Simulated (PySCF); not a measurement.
C₄H₃N₂, SMILES [c]1cncnc1, multiplicity 2.

Coordinates come from a PBE-D3(BJ)/def2-SVP optimisation. The isomer is the one that the SMILES or the coordinates give; other isomers of the formula were not compared.

Two levels are set side by side: PBE/def2-TZVP (PySCF) and M06-2X/def2-TZVP (PySCF). Same geometry, gas phase. Differences are taken from unrounded values.

```tsv
quantity	M06-2X
α-spin orbital gap (eV)	8.18
β-spin orbital gap (eV)	6.95
dipole moment (D)	1.41
mean polarisability (bohr³)	54.4
```

What does PBE give, and how far is it from M06-2X? (Estimate from the structure and the level; the computed values follow.)


| quantity | PBE | PBE minus M06-2X |
|---|---|---|
| α-spin orbital gap (eV) | 3.39 | -4.79 |
| β-spin orbital gap (eV) | 2.08 | -4.87 |
| dipole moment (D) | 0.92 | -0.48 |
| mean polarisability (bohr³) | 57.2 | 2.9 |

Loosely held outer electrons make PBE densities more polarisable. Differences between two approximate levels are no errors against the true value.

Rough cost on one machine, each run with all the roots and properties that it gave: M06-2X against PBE within a factor of 2.
